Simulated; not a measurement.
Series: bare boron clusters. All species are isolated molecules in the gas phase. Each species was relaxed from one start; no search for lower structures was made at this level. Multiplicities of some members were assumed. Strings in code marks are SMILES.

The numbers are results of an electronic-structure code with B3LYP-D3(BJ)/def2-SVPD // PBE0-D3(BJ)/def2-SVP, not measurements. All candidates: neutral, multiplicity 1. B3LYP has the VWN-RPA correlation part, as in Gaussian.

```yaml
HOMO: -5.93 eV
vertical electron affinity (Delta-SCF): 2.69 eV
vertical ionisation energy (Delta-SCF): 7.23 eV
```

Name which member has these values.
(A) B12 (quasi-planar)
(B) B24 double ring
(C) B20 double ring
(D) B36 (hexagon with a central hole)

B, B24 double ring. The others give B36 (hexagon with a central hole): -5.88 eV, 2.84 eV, 7.02 eV; B12 (quasi-planar): -7.11 eV, 1.94 eV, 8.78 eV; B20 double ring: -5.89 eV, 2.12 eV, 7.36 eV
